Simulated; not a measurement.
Pu17+, configuration [Xe] 4f14 5d9 (the NIST ground configuration). All-electron calculation, Dirac Kohn-Sham, PBE, spin-unpolarised, spherical densities, finite nucleus; open shells fill j = l - 1/2 first; Fermi nuclear charge, rms radius 5.8948 fm. Program: a radial shooting solver on a logarithmic mesh with Libxc functionals.

Unscreened Slater integrals over Kohn-Sham orbitals (hartree). Large and small components are both included. Empty in this configuration: 6s1/2.

F0(5d5/2,5d5/2): 1.1276
F2(5d5/2,5d5/2): 0.60204
F4(5d5/2,5d5/2): 0.41439
F0(5d5/2,5d3/2): 1.1419
F2(5d5/2,5d3/2): 0.60870
G2(5d5/2,5d3/2): 0.60667
G4(5d5/2,5d3/2): 0.41763
F0(5d5/2,5p3/2): 1.1815
F2(5d5/2,5p3/2): 0.62742
G1(5d5/2,5p3/2): 0.79113
G3(5d5/2,5p3/2): 0.50319
F0(5d5/2,5p1/2): 1.2286
G3(5d5/2,5p1/2): 0.46543
F0(5d5/2,6s1/2): 0.87415
G2(5d5/2,6s1/2): 0.15865
F0(5d3/2,5d3/2): 1.1571
F2(5d3/2,5d3/2): 0.61697
F0(5d3/2,5p3/2): 1.1988
F2(5d3/2,5p3/2): 0.63957
G1(5d3/2,5p3/2): 0.81146
G3(5d3/2,5p3/2): 0.51671
F0(5d3/2,5p1/2): 1.2492
G1(5d3/2,5p1/2): 0.77489
F0(5d3/2,6s1/2): 0.87963
G2(5d3/2,6s1/2): 0.14553
F0(5p3/2,5p3/2): 1.2469
F2(5p3/2,5p3/2): 0.67404
F0(5p3/2,5p1/2): 1.3058
G2(5p3/2,5p1/2): 0.66368
F0(5p3/2,6s1/2): 0.89463
G1(5p3/2,6s1/2): 0.10161
F0(5p1/2,5p1/2): 1.3794
F0(5p1/2,6s1/2): 0.91321
G1(5p1/2,6s1/2): 0.083533
F0(6s1/2,6s1/2): 0.76401

The run behind this took 0.18 s (wall time) on one thread (processor not recorded).
